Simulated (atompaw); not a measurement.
# Building the PAW (atompaw) potential for In (Z = 49) (LDA (PW92), non-relativistic).

```
Element                 : indium
Generator               : atompaw 4.2.0.5
Type                    : PAW
Functional              : LDA (PW92)
Relativity              : non-relativistic
Frozen core             : [Kr] 4d10
Valence charge          : 3
Reference configuration : 5s1 5p2
Partial waves           : 5s (bound): rc 3.00 bohr; 5s channel at -0.3 Ry: rc 3.00 bohr; 5p (bound): rc 3.00 bohr; 5p channel at 4.35 Ry: rc 3.00 bohr
Local potential         : vpsmatchnc scheme with l = 2 at 0 Ry, radius 2.55 bohr
Core correction         : smooth core density matched at 2.55 bohr
Augmentation charge     : sinc compensation charge, radius 2.55 bohr; PAW radius 3.00 bohr; waves and projectors: custom rrkj vanderbiltortho
```

All-electron outer shells of the reference configuration (LDA (PW92), non-relativistic, ld1.x):

```csv
shell,level (eV),outermost node (bohr),outermost maximum (bohr)
4p,-77.55,0.42,0.83
4d,-21.30,0.40,0.92
5s,-8.77,1.06,2.22
5p,-3.40,1.15,2.78
```

Is a potential produced?

No. atompaw 4.2.0.5 stopped with "atompaw: The overlap operator has at least one negative eigenvalue!": the overlap operator built from these waves and projectors is not positive definite.

Run time: the atompaw run behind this lasted 0.32 s of wall time on one thread (processor not recorded).
